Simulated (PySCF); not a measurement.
Species: C6H9ClO2.
Atom-mapped SMILES: `[CH3:1][CH2:2]/[C:3](=[CH:4]/[C:5](=[O:6])[Cl:7])[O:8][CH3:9]` (hydrogens: H10, H11, H12 on C1; H13, H14 on C2; H15 on C4; H16, H17, H18 on C9)

Computed, not measured: PySCF 2.14.0, PBE0-D3(BJ)/def2-SVP geometry optimisation, gas phase.

Q: What internal coordinates does the optimisation give?

A: 
```tsv
bond	length (Å)
C1–C2	1.517
C2–C3	1.501
C3=C4	1.362
C4–C5	1.450
C5=O6	1.187
C5–Cl7	1.824
C3–O8	1.330
O8–C9	1.406
C1–H10, C1–H11, C1–H12	1.100
C2–H13, C2–H14	1.104
C4–H15	1.086
C9–H16, C9–H17, C9–H18	1.100
```

Bonds in one row agree within 0.01 Å and their mean is given. A selection of angles:
```tsv
angle	degrees
C1–C2–C3	116.3
C2–C3–C4	122.4
C2–C3–O8	118.4
C4–C3–O8	119.2
C3–C4–C5	123.8
C4–C5–O6	130.6
C4–C5–Cl7	110.0
O6–C5–Cl7	119.4
C3–O8–C9	122.2
```

Dihedral angles: C1–C2–C3–C4 0° (synperiplanar); C2–C3–C4–C5 180° (antiperiplanar); C3–C4–C5–O6 0° (synperiplanar); C2–C3–O8–C9 1° (synperiplanar).

The 4 C–C bonds span 1.362 Å (C3=C4, drawn double) to 1.517 Å (C1–C2, drawn single), a spread of 0.155 Å. Of the pairs four or more bonds apart, C1···H15 is among the closest relative to their van der Waals radii: 2.50 Å, 86 % of the sum of Bondi's values. O8 (ether oxygen) is bent (angle 122.2°). The 9 heavy atoms lie in one plane (0.007 Å rms). The 3 C–O bonds span 1.187 Å (C5=O6, drawn double) to 1.406 Å (O8–C9, drawn single), a spread of 0.219 Å.

Not checked by PBE0-D3(BJ)/def2-SVP frequencies. The numbers are those of one conformer.

The PBE0-D3(BJ)/def2-SVP geometry optimisation behind this (18 atoms in its input) took 2 min on one thread of Arm Neoverse V2, with a peak memory of 0.72 GiB. The host was shared, so the time is rough.
